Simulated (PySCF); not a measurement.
Electronic absorption of [C8H8F]+

C8H8F (charge +1).
Atom-mapped SMILES: `[CH3:1][c:2]1[cH:3][cH:4][cH:5][cH:6][c:7]1[CH+:8][F:9]` (hydrogens: H10, H11, H12 on C1; H13 on C3; H14 on C4; H15 on C5; H16 on C6; H17 on C8)

Computed, not measured: PySCF, TDDFT B3LYP/def2-SVPD, vertical, gas phase, core orbitals frozen in the response. Geometry: GFN2-xTB, one conformer, isolated ion. Torsions of this conformer, `[CH3:1][c:2]1[cH:3][cH:4][cH:5][cH:6][c:7]1[CH+:8][F:9]`: C6–C7–C8–F9 0°.

Q: What does the calculation give for the low-lying excited states?

A: 

```tsv
state	λ (nm)	E (eV)	f	|μ| (D)	symmetry	main configurations (H = HOMO, L = LUMO)
S1	429.1	2.89	0.039	1.88	A′	H→L (99%)
S2	271.0	4.58	0.293	4.11	A′	H-1→L (94%)
S3	261.3	4.74	0.0001	0.06	–	H-2→L (99%)
S4	252.6	4.91	0.0008	0.21	–	H-3→L (98%)
S5	219.3	5.65	0.012	0.74	A′	H-4→L (92%)
S6	212.4	5.84	0.0000	0.02	–	H-5→L (98%)
S7	201.8	6.14	0.0019	0.29	–	H-6→L (97%)
S8	192.0	6.46	0.0067	0.52	A′	H→L+2 (58%), H-1→L+1 (39%)
```

Triplets (Tamm–Dancoff): T1 2.01 eV, H→L (98%); T2 2.62 eV, H-1→L (98%); T3 4.46 eV, H→L+1 (68%), H-4→L (27%).

The lowest singlet lies at 2.89 eV (429 nm, visible) and is of moderate strength; its leading configuration is HOMO→LUMO (99%). The strongest level in the table is S2 at 4.58 eV (271 nm, f = 0.293). Löwdin shares by element: HOMO carbon 75% or more (atoms not listed hold the other 25%); LUMO carbon 67% or more (atoms not listed hold the other 33%). Weighted by f, the mean energy of these states is 4.47 eV. Orbital energies (eV): HOMO-3 -14.79, HOMO-2 -14.68, HOMO-1 -13.21, HOMO -12.25, LUMO -8.75, LUMO+1 -5.43, LUMO+2 -4.82. Of the 8 states listed, 3 reach f = 0.01 and 2 stay under 0.0005. S1 lies in the visible range (380 to 750 nm), at 429 nm, f = 0.039; light of that wavelength is violet, and its complementary colour is yellow-green; a Tamm–Dancoff triplet lies at 618 nm, without intensity as long as spin–orbit coupling is left out. Symmetry labels in Cs follow from the direction of the transition dipole and are given only for states with f of 0.002 or more. The window holds the lowest 8 singlets.

Time: 63 s of wall time. Hardware: one thread of an x86-64 server, on a shared host.
